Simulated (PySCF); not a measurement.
Someone meant to run HF/6-31G (PySCF) on C4H9NaO (SMILES CC(C)(C)[O][Na]), singlet, geometry from GFN2-xTB (such geometries of metal compounds can be far from the true shape).

PySCF was given this input:
```python
from pyscf import gto, scf

mol = gto.Mole()
mol.atom = '''
Na    1.41416953    1.64452484    0.99121953
O     0.00638526    0.48438095    0.82645381
C    -0.34210795   -0.36358128
C     0.75261015   -1.42345878   -0.42643827
C    -1.65128625   -1.09921080    0.19043998
C    -0.57667651    0.39883633   -1.50187583
H     0.46412264   -2.11615523   -1.21272031
H     0.92429880   -1.97817725    0.49249473
H     1.68367264   -0.92366625   -0.71262686
H    -1.49879107   -1.65142879    1.11299942
H    -1.95379042   -1.78388005   -0.59743711
H    -2.43541732   -0.36628070    0.35593475
H     0.34667865    0.90926824   -1.79481754
H    -1.35327420    1.14432514   -1.35006294
H    -0.87968312   -0.27433875   -2.29951818
'''
mol.basis = '6-31g'
mol.verbose = 4
mol.build()

mf = scf.RHF(mol)
mf.kernel()
mf.analyze()
```

It wrote (shortened):

```
Traceback (most recent call last):
  File "input.py", line 23, in <module>
  File "site-packages/pyscf/gto/mole.py", line 2558, in build
  File "site-packages/pyscf/gto/mole.py", line 394, in format_atom
  File "site-packages/pyscf/gto/mole.py", line 394, in <listcomp>
  File "site-packages/pyscf/gto/mole.py", line 372, in str2atm
ValueError: Coordinates error in C    -0.34210795   -0.36358128
```

Task: Find the mistake and give the fix.

Result: The z coordinate of atom 3 was lost. The program stops before any SCF cycle: `ValueError: Coordinates error in C    -0.34210795   -0.36358128`. Mend: give three coordinates.
```diff
-C    -0.34210795   -0.36358128
+    C    -0.34210795   -0.36358128   -0.18034111
```
The mended run converges to -393.32145 Eh.
